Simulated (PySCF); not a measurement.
Isomers of C4H14N2SSi2.

All values: PBE0/pcSseg-1 (PySCF) at GFN2-xTB geometries, gas phase, one conformer each.

(1) Rank by HOMO–LUMO gap, lowest first.
A. `[CH3:1][NH:2][Si@@H:3]1[CH2:4][CH2:5][Si@@H:6]([SH:7])[NH:8][CH2:9]1` with C1–N2–Si3–C4 176°, C5–Si6–S7–H 52°, N2–Si3–C4–C5 -166°, Si3–C4–C5–Si6 60°, C4–C5–Si6–S7 -175°, C5–Si6–N8–C9 53°
B. `[CH3:1][N:2]1[CH2:3][CH2:4][Si@@:5]1([NH2:6])[CH2:7][S:8][SiH3:9]` with C4–Si5–N6–H -26° and 126°, C4–Si5–C7–S8 -158°, Si5–C7–S8–Si9 -72°
C. `[CH3:1][NH:2][Si@@H:3]1[CH2:4][CH2:5][NH:6][Si@H:7]1[S:8][CH3:9]` with C1–N2–Si3–C4 171°, N6–Si7–S8–C9 -62°, N2–Si3–C4–C5 -89°, Si3–C4–C5–N6 -43°, C4–C5–N6–Si7 51°, C5–N6–Si7–S8 -151°
D. `[CH2:1]=[CH:2][CH2:3][Si@@:4]([NH2:5])([SH:6])[NH:7][SiH2:8][CH3:9]` with C1–C2–C3–Si4 -101°, C2–C3–Si4–N5 -56°, C3–Si4–N5–H -65° and 153°, C3–Si4–S6–H -32°, C3–Si4–N7–Si8 -34°
E. `[CH3:1][NH:2][Si@H:3]1[S:4][SiH2:5][CH2:6][CH2:7][N:8]1[CH3:9]` with C1–N2–Si3–S4 157°, N2–Si3–S4–Si5 96°, Si3–S4–Si5–C6 43°, S4–Si5–C6–C7 -12°, Si5–C6–C7–N8 -54°
F. `[CH2:1]=[CH:2][Si@@H:3]([S:4][SiH2:5][NH2:6])[N:7]([CH3:8])[CH3:9]` with C1–C2–Si3–S4 103°, C2–Si3–S4–Si5 -54°, Si3–S4–Si5–N6 -167°, S4–Si5–N6–H -26° and -170°, C2–Si3–N7–C8 -155°

(2) Rank by the highest IAO charge on any atom, highest value first.
A. `[CH3:1][NH:2][Si@@H:3]1[CH2:4][CH2:5][CH2:6][Si@@H:7]([SH:8])[NH:9]1` with C1–N2–Si3–C4 -61°, C6–Si7–S8–H 168°, N2–Si3–C4–C5 -160°, Si3–C4–C5–C6 68°, C4–C5–C6–Si7 -66°, C5–C6–Si7–S8 -77°
B. `[CH3:1][NH:2][CH2:3][Si@@H:4]1[CH2:5][CH2:6][Si@H:7]([SH:8])[NH:9]1` with C1–N2–C3–Si4 180°, N2–C3–Si4–C5 -73°, C6–Si7–S8–H -50°, C3–Si4–C5–C6 -150°, Si4–C5–C6–Si7 35°, C5–C6–Si7–S8 97°, C6–Si7–N9–Si4 -3°
C. `[CH2:1]=[CH:2][CH2:3][Si@@:4]([NH2:5])([SH:6])[NH:7][SiH2:8][CH3:9]` with C1–C2–C3–Si4 -101°, C2–C3–Si4–N5 -56°, C3–Si4–N5–H -65° and 153°, C3–Si4–S6–H -32°, C3–Si4–N7–Si8 -34°
D. `[CH3:1][N:2]1[CH2:3][CH2:4][Si@@:5]1([NH2:6])[CH2:7][S:8][SiH3:9]` with C4–Si5–N6–H -26° and 126°, C4–Si5–C7–S8 -158°, Si5–C7–S8–Si9 -72°
E. `[CH3:1][NH:2][Si@H:3]1[S:4][SiH2:5][CH2:6][CH2:7][N:8]1[CH3:9]` with C1–N2–Si3–S4 157°, N2–Si3–S4–Si5 96°, Si3–S4–Si5–C6 43°, S4–Si5–C6–C7 -12°, Si5–C6–C7–N8 -54°
F. `[CH3:1][NH:2][Si@@H:3]1[CH2:4][CH2:5][NH:6][Si@H:7]1[S:8][CH3:9]` with C1–N2–Si3–C4 171°, N6–Si7–S8–C9 -62°, N2–Si3–C4–C5 -89°, Si3–C4–C5–N6 -43°, C4–C5–N6–Si7 51°, C5–N6–Si7–S8 -151°

(3) Rank by HOMO energy, highest first.
A. `[CH2:1]=[CH:2][CH2:3][Si@@:4]([NH2:5])([SH:6])[NH:7][SiH2:8][CH3:9]` with C1–C2–C3–Si4 -101°, C2–C3–Si4–N5 -56°, C3–Si4–N5–H -65° and 153°, C3–Si4–S6–H -32°, C3–Si4–N7–Si8 -34°
B. `[CH3:1][NH:2][Si@@H:3]1[CH2:4][CH2:5][NH:6][Si@H:7]1[S:8][CH3:9]` with C1–N2–Si3–C4 171°, N6–Si7–S8–C9 -62°, N2–Si3–C4–C5 -89°, Si3–C4–C5–N6 -43°, C4–C5–N6–Si7 51°, C5–N6–Si7–S8 -151°
C. `[CH3:1][N:2]1[CH2:3][CH2:4][Si@@:5]1([NH2:6])[CH2:7][S:8][SiH3:9]` with C4–Si5–N6–H -26° and 126°, C4–Si5–C7–S8 -158°, Si5–C7–S8–Si9 -72°
D. `[CH3:1][NH:2][Si@@H:3]1[CH2:4][CH2:5][CH2:6][Si@@H:7]([SH:8])[NH:9]1` with C1–N2–Si3–C4 -61°, C6–Si7–S8–H 168°, N2–Si3–C4–C5 -160°, Si3–C4–C5–C6 68°, C4–C5–C6–Si7 -66°, C5–C6–Si7–S8 -77°

Answers

(1) F (5.86 eV), B (6.17 eV), C (6.56 eV), E (6.83 eV), D (7.07 eV), A (7.38 eV).

(2) D (+1.223 e), C (+1.181 e), A (+1.143 e), E (+1.056 e), B (+1.031 e), F (+0.752 e).

(3) C (-6.02 eV), B (-6.41 eV), D (-6.67 eV), A (-6.83 eV).

All values together:

```tsv
SMILES	μ (D)	HOMO (eV)	LUMO (eV)	lowest IAO charge (e)	highest IAO charge (e)	lowest Hirshfeld charge (e)	highest Hirshfeld charge (e)
CN1CC[Si@@]1(N)CS[SiH3]	1.21	-6.02	0.15	-0.846 (N)	+1.223 (Si)	-0.318 (N)	+0.429 (Si)
C=C[Si@@H](S[SiH2]N)N(C)C	1.25	-6.39	-0.53	-0.845 (N)	+0.955 (Si)	-0.319 (N)	+0.356 (Si)
CN[Si@@H]1CC[Si@@H](S)NC1	3.51	-6.74	0.64	-0.680 (N)	+1.025 (Si)	-0.248 (N)	+0.384 (Si)
CN[Si@@H]1CCN[Si@H]1SC	2.60	-6.41	0.15	-0.683 (N)	+0.752 (Si)	-0.248 (N)	+0.306 (Si)
CN[Si@@H]1CCC[Si@@H](S)N1	2.83	-6.67	0.71	-0.941 (N)	+1.143 (Si)	-0.333 (N)	+0.407 (Si)
C=CC[Si@@](N)(S)N[SiH2]C	2.68	-6.83	0.25	-0.952 (N)	+1.181 (Si)	-0.337 (N)	+0.418 (Si)
CN[Si@H]1S[SiH2]CCN1C	2.73	-6.30	0.53	-0.685 (N)	+1.056 (Si)	-0.244 (N)	+0.384 (Si)
CNC[Si@@H]1CC[Si@H](S)N1	2.16	-6.51	0.68	-0.939 (N)	+1.031 (Si)	-0.331 (N)	+0.391 (Si)
```

Conformers: `[CH3:1][N:2]1[CH2:3][CH2:4][Si@@:5]1([NH2:6])[CH2:7][S:8][SiH3:9]` with C4–Si5–N6–H -26° and 126°, C4–Si5–C7–S8 -158°, Si5–C7–S8–Si9 -72°; `[CH2:1]=[CH:2][Si@@H:3]([S:4][SiH2:5][NH2:6])[N:7]([CH3:8])[CH3:9]` with C1–C2–Si3–S4 103°, C2–Si3–S4–Si5 -54°, Si3–S4–Si5–N6 -167°, S4–Si5–N6–H -26° and -170°, C2–Si3–N7–C8 -155°; `[CH3:1][NH:2][Si@@H:3]1[CH2:4][CH2:5][Si@@H:6]([SH:7])[NH:8][CH2:9]1` with C1–N2–Si3–C4 176°, C5–Si6–S7–H 52°, N2–Si3–C4–C5 -166°, Si3–C4–C5–Si6 60°, C4–C5–Si6–S7 -175°, C5–Si6–N8–C9 53°; `[CH3:1][NH:2][Si@@H:3]1[CH2:4][CH2:5][NH:6][Si@H:7]1[S:8][CH3:9]` with C1–N2–Si3–C4 171°, N6–Si7–S8–C9 -62°, N2–Si3–C4–C5 -89°, Si3–C4–C5–N6 -43°, C4–C5–N6–Si7 51°, C5–N6–Si7–S8 -151°; `[CH3:1][NH:2][Si@@H:3]1[CH2:4][CH2:5][CH2:6][Si@@H:7]([SH:8])[NH:9]1` with C1–N2–Si3–C4 -61°, C6–Si7–S8–H 168°, N2–Si3–C4–C5 -160°, Si3–C4–C5–C6 68°, C4–C5–C6–Si7 -66°, C5–C6–Si7–S8 -77°; `[CH2:1]=[CH:2][CH2:3][Si@@:4]([NH2:5])([SH:6])[NH:7][SiH2:8][CH3:9]` with C1–C2–C3–Si4 -101°, C2–C3–Si4–N5 -56°, C3–Si4–N5–H -65° and 153°, C3–Si4–S6–H -32°, C3–Si4–N7–Si8 -34°; `[CH3:1][NH:2][Si@H:3]1[S:4][SiH2:5][CH2:6][CH2:7][N:8]1[CH3:9]` with C1–N2–Si3–S4 157°, N2–Si3–S4–Si5 96°, Si3–S4–Si5–C6 43°, S4–Si5–C6–C7 -12°, Si5–C6–C7–N8 -54°; `[CH3:1][NH:2][CH2:3][Si@@H:4]1[CH2:5][CH2:6][Si@H:7]([SH:8])[NH:9]1` with C1–N2–C3–Si4 180°, N2–C3–Si4–C5 -73°, C6–Si7–S8–H -50°, C3–Si4–C5–C6 -150°, Si4–C5–C6–Si7 35°, C5–C6–Si7–S8 97°, C6–Si7–N9–Si4 -3°.

Cost: 8 timed runs behind this (PBE0/pcSseg-1 NMR shielding; inputs of 23 atoms) took 84 s to 3.2 min of wall time each (median 2 min), on one thread of various Arm Neoverse and Intel Xeon processors. The hosts were shared, so the times are rough.
